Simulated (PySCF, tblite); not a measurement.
Isomers of C5H4F2. Method: GFN2-xTB as coded in tblite; computed harmonic values from a numerical Hessian at the method's own geometry, unscaled. Against measured fundamentals such values can be off by several per cent, at times by over 20. One conformer each.

Electronic energies: PBE0/pcSseg-1 single points on the GFN2-xTB geometries (PySCF, gas phase).

```csv
SMILES,"electronic energy, lowest = 0 (kcal/mol)"
C/C(F)=C1C=C\1F,23.7
C=C1C=C1C(F)F,13.9
C#C/C(F)=C/CF,4.8
F/C=C(\F)C1=CC1,15.7
C#C/C(=C/F)CF,4.0
CC#C/C(F)=C\F,0.0
```

Question: How do GFN2-xTB zero-point energies change the relative energies?

Answer: 
```tsv
SMILES	ZPE (kcal/mol)	of it from modes above 1550 cm⁻¹	electronic (kcal/mol)	with ZPE, lowest = 0 (kcal/mol)	lowest mode (cm⁻¹)	rings
CC#C/C(F)=C\F	45.1	23.2	0.0	0.0	27	0
C#C/C(=C/F)CF	45.1	23.3	4.0	4.0	42	0
C#C/C(F)=C/CF	44.9	23.3	4.8	4.6	36	0
C=C1C=C1C(F)F	45.0	22.9	13.9	13.8	30	1
F/C=C(\F)C1=CC1	45.4	22.7	15.7	16.0	95	1
C/C(F)=C1C=C\1F	45.3	23.0	23.7	23.9	111	1
```

The zero-point energies span 0.5 kcal/mol, from `C#C/C(F)=C/CF` to `F/C=C(\F)C1=CC1`. The order is unchanged.

Question: And how do the electronic energies of GFN2-xTB itself compare?

Answer: `CC#C/C(F)=C\F` 0.0; `C#C/C(=C/F)CF` 6.4; `C#C/C(F)=C/CF` 6.6; `C=C1C=C1C(F)F` 25.6; `F/C=C(\F)C1=CC1` 22.0; `C/C(F)=C1C=C\1F` 25.0 kcal/mol, lowest = 0. Against the energies above, taken from the same isomer `CC#C/C(F)=C\F`, the largest difference is 11.7 kcal/mol.

Question: What do entropy and thermal enthalpy add at 298.15 K and 1 bar (rigid rotor, harmonic oscillator, one conformer each)?

Answer: 
```
         SMILES  point group  symmetry number  S (cal/(mol K))  H − H(0) (kcal/mol)  ZPE + H − H(0) − TS (kcal/mol)
  C#C/C(=C/F)CF           C1                1             86.5                 5.32                            24.6
  C#C/C(F)=C/CF           C1                1             87.3                 5.36                            24.2
  C=C1C=C1C(F)F           C1                1             84.9                 5.04                            24.7
F/C=C(\F)C1=CC1           Cs                1             83.1                 5.00                            25.6
C/C(F)=C1C=C\1F           Cs                1             84.7                 5.27                            25.3
```

Not tabulated: `CC#C/C(F)=C\F` (point group not settled).

Wall times with 11 atoms in the input: PBE0/pcSseg-1 NMR shielding in PySCF (6 runs), 23 to 30 s each. They ran on one thread of Arm Neoverse N1. Each time covers all that its run computed. The hosts were shared, so the times are rough.
